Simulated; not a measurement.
Q: Species: Am54+. Configuration: [Kr] 4d5 (the NIST ground configuration). All-electron calculation, Dirac Kohn-Sham, PBE, spin-unpolarised, spherical densities, finite nucleus; open shells fill j = l - 1/2 first; Fermi nuclear charge, rms radius 5.9048 fm. Program: a radial shooting solver on a logarithmic mesh with Libxc functionals. Some entries of the table are withheld. Estimate them.

| orbital | occ. | eigenvalue (eV) | <r^2> (bohr^2) | r(max) (bohr) |
|---|---|---|---|---|
| 1s1/2 | 2 | -127950.2 | 0.0002392 | 0.007664 |
| 2s1/2 | 2 | -26517.51 | 0.003499 | 0.04622 |
| 2p1/2 | 2 | -25729.53 | 0.002390 | 0.03266 |
| 2p3/2 | 4 | -21232.48 | 0.003547 | 0.04198 |
| 3s1/2 | 2 | -8819.059 | 0.02221 | 0.1301 |
| 3p1/2 | 2 | -8462.905 | (1) | 0.1201 |
| 3p3/2 | 4 | -7391.730 | (2) | 0.1381 |
| 3d3/2 | 4 | (3) | 0.01899 | 0.1058 |
| 3d5/2 | 6 | (4) | 0.02048 | 0.1105 |
| 4s1/2 | 2 | -4043.966 | 0.08954 | 0.2777 |
| 4p1/2 | 2 | -3883.413 | 0.08711 | 0.2719 |
| 4p3/2 | 4 | -3534.096 | 0.1048 | 0.3008 |
| 4d3/2 | 4 | (5) | 0.09715 | 0.2837 |
| 4d5/2 | 1 | (6) | 0.1019 | 0.2913 |

A: 
(1) 3p1/2 <r^2> (bohr^2): 0.01983
(2) 3p3/2 <r^2> (bohr^2): 0.02552
(3) 3d3/2 eigenvalue (eV): -6837.098
(4) 3d5/2 eigenvalue (eV): -6622.144
(5) 4d3/2 eigenvalue (eV): -3288.048
(6) 4d5/2 eigenvalue (eV): -3217.867

The calculation behind this took 0.08 s of wall time on one thread (processor not recorded).
